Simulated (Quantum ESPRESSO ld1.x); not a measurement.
Species: Gd XII. Configuration: [Kr] 4d10 4f5 5s2. Calculated with ld1.x of Quantum ESPRESSO 7.5: scalar-relativistic Kohn-Sham, LDA (Slater exchange, Perdew-Wang correlation), spin-polarised, spherical densities, point nucleus; open shells are filled with parallel spins first.

Unscreened Slater integrals over Kohn-Sham orbitals (eV). They are taken over the spin-up orbitals.

\begin{tabular}{lr}
integral & value \\ \hline
F0(4f,4f) & 35.200 \\
F2(4f,4f) & 17.496 \\
F4(4f,4f) & 11.141 \\
F6(4f,4f) & 8.0632 \\
F0(4f,5s) & 24.601 \\
G3(4f,5s) & 4.0050 \\
F0(4f,4d) & 37.018 \\
F2(4f,4d) & 18.324 \\
F4(4f,4d) & 11.841 \\
G1(4f,4d) & 21.447 \\
G3(4f,4d) & 13.697 \\
G5(4f,4d) & 9.7496 \\
F0(4f,4p) & 38.163 \\
F2(4f,4p) & 19.052 \\
G2(4f,4p) & 16.660 \\
G4(4f,4p) & 11.587 \\
F0(5s,5s) & 20.974 \\
F0(5s,4d) & 25.243 \\
G2(5s,4d) & 2.9500 \\
F0(5s,4p) & 25.541 \\
G1(5s,4p) & 2.2296 \\
F0(4d,4d) & 39.407 \\
F2(4d,4d) & 20.098 \\
F4(4d,4d) & 13.486 \\
F0(4d,4p) & 40.690 \\
F2(4d,4p) & 20.919 \\
G1(4d,4p) & 26.556 \\
G3(4d,4p) & 16.668 \\
F0(4p,4p) & 42.157 \\
F2(4p,4p) & 22.099 \\
\end{tabular}

Derived for the open shells (J is the average intra-shell exchange parameter used in DFT+U). 4f: F4/F2 = 0.637, F6/F2 = 0.461, J = (286 F2 + 195 F4 + 250 F6)/6435 = 1.428 eV.

The calculation behind this took 1.6 s (wall time) on one thread (processor not recorded).
